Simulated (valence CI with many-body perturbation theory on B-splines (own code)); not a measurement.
## Rf LXXIV: electric-dipole lines

Calculated by configuration interaction combined with many-body perturbation theory (CI+MBPT): three valence electrons over a frozen Dirac-Fock core [Ar] 3d10, radial functions for each j: 11 s, 11 p, 9 d, 7 f, 5 g, 2 h, 1 i, with the one-electron correlation potential Σ1, the two-electron term Σ2, the three-electron term Σ3, Breit, model QED; selected CI, second order for the rest (own B-spline code, finite nucleus).

No measured spectrum was set against this ion. As an estimate, large intervals hold to a few tenths of a per cent, small ones and those within an open d or f shell to about a per cent.

Lines 151 to 200 of 280 in falling wavelength, among levels below 2040.4 eV, chosen from the strongest by gf and those to the six lowest levels. Wavelengths and rates use the calculated energies. Electric multipoles are in the length gauge, E1 and E2 with the static RPA response of the core. Weak lines are less certain than strong ones. Lines between different terms over intervals too small for the method are left out, as are lines whose strength nearly cancels. The highest levels of a list are the least certain.

Levels are named by their leading jj configuration (3d3/2^4 stands for four electrons in 3d with j = 3/2), which in mixed levels can hold well under half, so a name can repeat and another be missing. Letters in brackets count levels of one name in rising energy.

```csv
λ vac (Å),Upper,Lower,A (s⁻¹),S (a.u.) with core polarisation,S without
15.22,(4s 4p3/2 4d3/2) J=3/2 [b],(4s^2 4d3/2) J=3/2,1.00e+13,6.98e-02,7.30e-02
15.21,(4p1/2 4p3/2^2) J=1/2,(4s 4p1/2 4p3/2) J=1/2,3.71e+12,1.29e-02,1.35e-02
15.18,(4p1/2 4p3/2 4d5/2) J=7/2 [b],(4s 4p1/2 4d5/2) J=5/2 [b],2.83e+12,3.91e-02,4.08e-02
15.18,(4p1/2 4p3/2 4d3/2) J=3/2 [b],(4s 4p1/2 4d3/2) J=1/2,3.56e+12,2.46e-02,2.57e-02
15.17,(4p1/2 4p3/2 4d3/2) J=7/2,(4s 4p1/2 4d3/2) J=5/2,1.07e+13,1.47e-01,1.53e-01
15.15,(4p1/2 4p3/2^2) J=1/2,(4s 4p1/2 4p3/2) J=3/2 [b],1.19e+13,4.09e-02,4.28e-02
15.13,(4p1/2^2 4p3/2) J=3/2,(4s 4p1/2^2) J=1/2,5.86e+12,4.01e-02,4.19e-02
15.12,(4p1/2 4p3/2 4d3/2) J=1/2 [b],(4s 4p1/2 4d3/2) J=1/2,6.12e+12,2.09e-02,2.19e-02
15.11,(4s 4p1/2 4p3/2) J=3/2 [b],(4s^2 4p1/2) J=1/2,8.71e+12,5.93e-02,6.20e-02
15.11,(4p1/2 4p3/2 4d3/2) J=5/2 [a],(4s 4p1/2 4d3/2) J=3/2 [a],4.24e+12,4.33e-02,4.53e-02
15.10,(4p1/2 4p3/2 4d5/2) J=3/2 [a],(4s 4p1/2 4d5/2) J=5/2 [a],2.84e+12,1.93e-02,2.02e-02
15.10,(4p1/2 4p3/2 4d5/2) J=1/2,(4s 4p1/2 4d5/2) J=3/2,6.35e+12,2.16e-02,2.26e-02
15.10,(4p1/2 4p3/2^2) J=3/2,(4s 4p1/2 4p3/2) J=5/2,1.37e+12,9.29e-03,9.72e-03
15.10,(4s 4p3/2 4d3/2) J=5/2 [b],(4s^2 4d3/2) J=3/2,2.12e+13,2.16e-01,2.26e-01
15.08,(4s 4p3/2^2) J=1/2,(4s^2 4p3/2) J=3/2,1.10e+13,3.71e-02,3.88e-02
15.07,(4p1/2 4p3/2^2) J=5/2,(4s 4p1/2 4p3/2) J=5/2,6.22e+12,6.30e-02,6.59e-02
15.06,(4p1/2 4p3/2 4d5/2) J=5/2 [a],(4s 4p1/2 4d5/2) J=5/2 [a],7.72e+11,7.82e-03,8.18e-03
15.06,(4p1/2 4p3/2 4d5/2) J=3/2 [b],(4s 4p1/2 4d5/2) J=5/2 [b],7.35e+12,4.96e-02,5.18e-02
15.06,(4s 4p1/2 4p3/2) J=1/2,(4s^2 4p1/2) J=1/2,1.53e+13,5.15e-02,5.38e-02
15.05,(4s 4p3/2 4d3/2) J=1/2 [b],(4s^2 4d3/2) J=3/2,1.68e+13,5.66e-02,5.92e-02
15.04,(4p1/2 4p3/2 4d3/2) J=3/2 [a],(4s 4p1/2 4d3/2) J=3/2 [a],7.24e+12,4.86e-02,5.08e-02
15.03,(4s 4p3/2 4d5/2) J=3/2 [b],(4s^2 4d5/2) J=5/2,1.35e+13,9.02e-02,9.43e-02
15.03,(4p1/2 4p3/2 4d3/2) J=1/2 [a],(4s 4p1/2 4d3/2) J=3/2 [a],1.09e+13,3.64e-02,3.81e-02
15.00,(4p1/2 4p3/2 4d5/2) J=7/2 [b],(4s 4p1/2 4d5/2) J=7/2,3.72e+12,4.96e-02,5.19e-02
15.00,(4s 4p3/2^2) J=3/2,(4s^2 4p3/2) J=3/2,2.19e+13,1.46e-01,1.52e-01
14.94,(4s 4p3/2 4d5/2) J=5/2 [b],(4s^2 4d5/2) J=5/2,1.26e+13,1.24e-01,1.30e-01
14.89,(4s 4p1/2 4f5/2) J=5/2 [a],(4s^2 4p3/2) J=3/2,8.30e+09,8.12e-05,8.49e-05
14.84,(4p1/2 4p3/2^2) J=3/2,(4s 4p1/2 4p3/2) J=3/2 [a],9.82e+12,6.33e-02,6.62e-02
14.81,(4p1/2 4p3/2^2) J=5/2,(4s 4p1/2 4p3/2) J=3/2 [a],3.63e+10,3.49e-04,3.67e-04
14.81,(4p1/2 4p3/2 4d5/2) J=5/2 [b],(4s 4p1/2 4d5/2) J=5/2 [a],5.12e+12,4.92e-02,5.14e-02
14.77,(4p1/2 4p3/2 4d3/2) J=5/2 [b],(4s 4p1/2 4d3/2) J=5/2,7.37e+11,7.02e-03,7.36e-03
14.69,(4p1/2 4p3/2 4d5/2) J=3/2 [b],(4s 4p1/2 4d5/2) J=5/2 [a],1.06e+12,6.65e-03,6.95e-03
14.62,(4p1/2^2 4f5/2) J=5/2,(4s 4p1/2 4p3/2) J=3/2 [b],7.34e+10,6.80e-04,7.11e-04
14.57,(4p1/2 4p3/2^2) J=1/2,(4s 4p1/2 4p3/2) J=3/2 [a],6.91e+11,2.11e-03,2.21e-03
14.55,(4s 4p1/2 4f5/2) J=5/2 [b],(4s^2 4p3/2) J=3/2,3.58e+10,3.26e-04,3.41e-04
14.53,(4s 4p1/2 4f5/2) J=3/2,(4s^2 4p3/2) J=3/2,7.73e+11,4.68e-03,4.89e-03
14.52,(4p1/2 4p3/2 4d3/2) J=5/2 [b],(4s 4p1/2 4d3/2) J=3/2 [a],1.19e+12,1.08e-02,1.13e-02
14.36,(4s 4p1/2 4d3/2) J=3/2 [a],(4s 4p1/2^2) J=1/2,5.60e+11,3.27e-03,3.43e-03
14.31,(4p1/2^2 4f5/2) J=5/2,(4s 4p1/2 4p3/2) J=5/2,1.06e+10,9.24e-05,9.62e-05
14.28,(4s 4p3/2 4d3/2) J=3/2 [a],(4s 4p1/2 4p3/2) J=3/2 [b],4.99e+10,2.87e-04,3.00e-04
14.28,(4p1/2 4p3/2 4d3/2) J=3/2 [a],(4p1/2^2 4p3/2) J=3/2,1.13e+12,6.47e-03,6.78e-03
14.27,(4s 4p3/2 4d3/2) J=1/2 [a],(4s 4p1/2 4p3/2) J=3/2 [b],6.53e+11,1.88e-03,1.96e-03
14.26,(4s 4p3/2 4d3/2) J=5/2 [a],(4s 4p1/2 4p3/2) J=3/2 [b],5.21e+11,4.47e-03,4.67e-03
14.20,(4s 4d3/2^2) J=3/2,(4s 4p1/2 4d3/2) J=3/2 [b],7.96e+11,4.51e-03,4.73e-03
14.13,(4s 4d3/2^2) J=3/2,(4s 4p1/2 4d3/2) J=1/2,1.33e+13,7.39e-02,7.75e-02
14.08,(4p1/2^2 4f5/2) J=5/2,(4s 4p1/2 4p3/2) J=3/2 [a],2.08e+10,1.72e-04,1.80e-04
14.03,(4s 4d3/2^2) J=5/2,(4s 4p1/2 4d3/2) J=3/2 [b],1.87e+13,1.53e-01,1.60e-01
13.99,(4s 4p3/2 4d3/2) J=3/2 [a],(4s 4p1/2 4p3/2) J=5/2,2.37e+12,1.28e-02,1.35e-02
13.97,(4s 4p3/2 4d3/2) J=5/2 [a],(4s 4p1/2 4p3/2) J=5/2,1.07e+13,8.62e-02,9.03e-02
13.89,(4s 4p3/2 4d3/2) J=3/2 [b],(4s 4p1/2 4p3/2) J=1/2,8.68e+12,4.60e-02,4.82e-02
```

The calculation behind this took 3.2 min of wall time on one thread of Intel Xeon Platinum 8488C (Sapphire Rapids). The host was shared with other jobs, which can slow a run.
